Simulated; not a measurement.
Cf3+, configuration [Rn] 5f9. All-electron calculation, non-relativistic Kohn-Sham, revTPSS, spin-unpolarised, spherical densities, point nucleus; meta-GGA in the generalised Kohn-Sham scheme; relativity is left out, which matters for an element this heavy. Program: a radial shooting solver on a logarithmic mesh with Libxc functionals.

Local quantities along the radius. ELF = 1/(1 + alpha^2) is the electron localisation function; alpha = (tau - tau_W)/tau_unif compares the Pauli kinetic energy density with that of the uniform gas; -r V(r) is the screened charge that the Kohn-Sham potential presents (atomic units).

r (bohr),ELF,alpha,-r V(r)
0.001128,0.999,0.02738,97.47
0.001313,0.999,0.02875,97.35
0.001541,0.999,0.03053,97.19
0.001809,0.999,0.03277,97.02
0.002122,0.999,0.03561,96.81
0.002471,0.998,0.03906,96.58
0.0029,0.998,0.04377,96.30
0.003403,0.998,0.05003,95.97
0.003993,0.997,0.05853,95.58
0.004649,0.995,0.06967,95.16
0.005455,0.993,0.08626,94.65
0.006402,0.988,0.1106,94.06
0.007512,0.979,0.1477,93.38
0.008746,0.961,0.2020,92.64
0.01026,0.921,0.2927,91.75
0.01204,0.838,0.4389,90.73
0.01413,0.693,0.6663,89.57
0.01645,0.520,0.9612,88.31
0.01931,0.381,1.276,86.84
0.02266,0.335,1.409,85.22
0.02659,0.387,1.258,83.42
0.03096,0.507,0.9870,81.50
0.03633,0.636,0.7559,79.26
0.04263,0.702,0.6517,76.77
0.05003,0.681,0.6845,74.00
0.05824,0.579,0.8529,71.10
0.06834,0.440,1.129,67.84
0.0802,0.389,1.254,64.38
0.09412,0.474,1.053,60.70
0.1096,0.607,0.8038,57.03
0.1286,0.668,0.7054,52.99
0.1509,0.578,0.8538,48.73
0.1771,0.391,1.247,44.40
0.2061,0.351,1.361,40.32
0.2419,0.522,0.9575,36.07
0.2839,0.693,0.6651,31.97
0.3331,0.708,0.6429,28.06
0.3878,0.535,0.9327,24.45
0.4551,0.273,1.633,20.99
0.5341,0.321,1.455,17.96
0.6268,0.607,0.8045,15.15
0.7296,0.696,0.6616,12.73
0.8562,0.595,0.8257,10.39
1.005,0.415,1.188,8.466
1.179,0.348,1.367,7.018
1.373,0.440,1.127,6.031
1.611,0.583,0.8452,5.234
1.89,0.633,0.7610,4.538
2.218,0.558,0.8902,4.078
2.583,0.368,1.311,3.695
3.031,0.140,2.475,3.500
3.557,0.028,5.863,3.433
4.174,0.003,17.92,3.296
4.859,0.000,67.91,3.162
5.702,0.000,382.7,3.071

On this mesh the ELF has minima near r = 0.023, 0.080, 0.21, 0.46, 1.2 bohr, which separate the shells, and maxima near 0.043 (0.70), 0.13 (0.67), 0.33 (0.71), 0.73 (0.70), 1.9 (0.63).

Cost: the calculation behind this took 0.2 s on one thread (processor not recorded).
